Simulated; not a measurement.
Reactions of AlBFH$_{5}$OSi (`OB[SiH](F)[AlH2]`).

Gas-phase electronic energies from the program, PBE0-D4/def2-TZVP geometries. CCSD(T)/CBS adds triple-zeta CCSD(T) − MP2 to the extrapolated MP2 energy (def2 sets, frozen cores). This one scheme is used for every species, atoms too. Functionals use def2-TZVPP. B3LYP here is the variant with VWN-RPA as its local correlation; programs differ in this. No spin–orbit coupling; open shells (•) take unrestricted orbitals. Spin–orbit coupling would lower the free atoms: a little for Al, B, F, O, Si. One conformer a species, not always the lowest. Close contacts that the SMILES don't draw, and that count in the energies: S···B 2.14 Å in `BCSBO`.

```
                                                             reaction  PBE0-D4 (kcal/mol)  B3LYP-D4 (kcal/mol)  HF/CBS(def2) (kcal/mol)
                 `OB[SiH](F)[AlH2]` → Al• + B• + F• + 5 H• + O• + Si•               788.8                794.4                    597.8
               `OB[SiH](F)[AlH2]` + `BCS` → `BCSBO` + `F[SiH2][AlH2]`               -31.0                -28.5                    -22.0
                  `OB[SiH](F)[AlH2]` + H–F → `F[SiH](F)[AlH2]` + `BO`               -35.8                -39.9                    -47.5
                     `OB[SiH](F)[AlH2]` + H₂ → `F[SiH2][AlH2]` + `BO`                -7.7                 -9.1                    -17.0
                  `OB[SiH](F)[AlH2]` + H₂O → `OB[SiH](O)F` + `[AlH3]`               -22.3                -26.4                    -32.6
               `OB[SiH](F)[AlH2]` + `OCO` → `OBOCO` + `F[SiH2][AlH2]`               -33.8                -35.9                    -40.9
                   `OB[SiH](F)[AlH2]` + H–F → `OBF` + `F[SiH2][AlH2]`               -39.5                -42.2                    -49.3
               `OB[SiH](F)[AlH2]` + CH₃NH₂ → `CNBO` + `F[SiH2][AlH2]`               -33.4                -34.8                    -37.7
`OB[SiH](F)[AlH2]` + `[NH2][AlH2]` → `OB[NH][AlH2]` + `F[SiH2][AlH2]`               -28.3                -29.4                    -33.1
       `OB[SiH](F)[AlH2]` + fluoromethane → `FC[SiH](F)[AlH2]` + `BO`                 1.5                  0.2                     -0.8
```

(1) Give the CCSD(T)/CBS values in the same order. (Estimate.)

Largest T1 diagnostic: 0.018, for Al•.

Answers

(1) Computed: 797.2, -30.4, -39.3, -9.5, -26.0, -35.8, -40.8, -34.5, -29.7, 0.0 kcal/mol.

Wall times of runs on species here (2 to 11 atoms): PBE0-D4/def2-TZVPP single point (20 runs), 0.05 to 7.5 s each; B3LYP-D4/def2-TZVPP single point (20 runs), 0.1 to 12 s each; PBE0-D4/def2-TZVP relaxation (20 runs), 0.15 s to 4.6 min each; CCSD(T)/def2-TZVPP single point (20 runs), 0.1 s to 2.9 min each; PBE0-D4/def2-TZVP vibrational analysis (17 runs), 0.15 s to 3.3 min each. They ran on 2 to 4 threads of various AMD EPYC, Arm Neoverse and Intel Xeon processors (where recorded). Some hosts were shared, and the program was a development build.
